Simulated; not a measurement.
The numbers below are computed, except where a source is named.
Br IV, 32 electrons, occupied as [Ar] 3d10 4s2 4p2. Code: a radial shooting solver on a logarithmic mesh with Libxc functionals. Model: non-relativistic Kohn-Sham, PBE, spin-polarised, spherical densities, point nucleus; open shells are filled with parallel spins first.

Unscreened Slater integrals over Kohn-Sham orbitals (eV). They are taken over the spin-up orbitals.

integral     value
F0(4p,4p)   13.867
F2(4p,4p)   7.3978
F0(4p,4s)   14.633
G1(4p,4s)   9.9584
F0(4p,3d)   17.862
F2(4p,3d)   3.9223
G1(4p,3d)   1.3455
G3(4p,3d)   1.2467
F0(4p,3p)   17.910
F2(4p,3p)   3.7866
G0(4p,3p)  0.96032
G2(4p,3p)   1.1212
F0(4s,4s)   15.571
F0(4s,3d)   19.754
G2(4s,3d)   1.7136
F0(4s,3p)   19.820
G1(4s,3p)   1.4061
F0(3d,3d)   42.593
F2(3d,3d)   20.394
F4(3d,3d)   12.830
F0(3d,3p)   42.683
F2(3d,3p)   20.487
G1(3d,3p)   24.681
G3(3d,3p)   15.331
F0(3p,3p)   43.210
F2(3p,3p)   21.697

Derived for the open shells (J is the average intra-shell exchange parameter used in DFT+U). 4p: J = F2/5 = 1.480 eV; in LS coupling 1D lies 6 F2/25 = 1.775 eV above 3P.

The run behind this took 0.11 s of wall time on one thread (processor not recorded).
